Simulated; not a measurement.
Species: Si2H4Cl, charge 0, doublet. Si2H4Cl (SMILES [SiH2][SiH2]Cl, doublet).
B3LYP-D3(BJ)/def2-TZVP minimum from the program:
```
Si
H 1 1.4791
H 1 1.4817 2 108.94
Cl 1 2.0757 2 108.28 3 116.04
Si 1 2.3306 2 110.40 3 -125.79
H 5 1.4840 1 113.41 2 -177.06
H 5 1.4860 6 110.33 1 127.96
```
Charge 0, spin multiplicity 2.

Total energies in hartree. UHF or UKS for unpaired electrons; spin-orbit terms are left out. Correlated methods leave the cores frozen. No relativity. Where a partner has so few electrons that a lower coupled-cluster level is exact, that level stands in.

```csv
species,HF/cc-pV(T+d)Z,CCSD(T)/cc-pV(T+d)Z,HF/cc-pV(Q+d)Z,CCSD(T)/cc-pV(Q+d)Z,CCSD(T)/cc-pV(D+d)Z,CCSDT(Q)/cc-pV(D+d)Z
"1: Si2H4Cl (SMILES [SiH2]([SiH2])Cl, doublet)",-1039.75658,-1040.24467,-1039.76686,-1040.29075,-1040.09734,-1040.09935
2: Si (triplet),-288.85649,-288.93344,-288.85845,-288.93781,-288.91643,-288.91690
3: Cl (doublet),-459.48556,-459.67356,-459.48916,-459.69449,-459.60403,-459.60445
4: H (doublet),-0.49981,-0.49981,-0.49995,-0.49995,-0.49928,-0.49928
```

Work out the atomisation energy (electronic, to ground-state atoms) in kJ/mol: take Hartree-Fock from cc-pV(Q+d)Z, extrapolate the CCSD(T) correlation energy as X^-3 (X = 3, 4), and add CCSDT(Q) - CCSD(T) in cc-pV(D+d)Z. 1 hartree = 2625.5 kJ/mol.


Species 1: correlation (64·(-0.52389) - 27·(-0.48809))/37 = -0.55001; step -0.00201; E1 = -1039.76686 + (-0.55001) + (-0.00201) = -1040.31888
Species 2: correlation (64·(-0.07936) - 27·(-0.07695))/37 = -0.08112; step -0.00047; E2 = -288.85845 + (-0.08112) + (-0.00047) = -288.94004
Species 3: correlation (64·(-0.20533) - 27·(-0.18800))/37 = -0.21798; step -0.00042; E3 = -459.48916 + (-0.21798) + (-0.00042) = -459.70756
Species 4: correlation (64·(0.00000) - 27·(0.00000))/37 = 0.00000; step +0.00000; E4 = -0.49995 + (0.00000) + (+0.00000) = -0.49995
-1·E1 +2·E2 +1·E3 +4·E4 = 0.73144 hartree = 1920.4 kJ/mol.
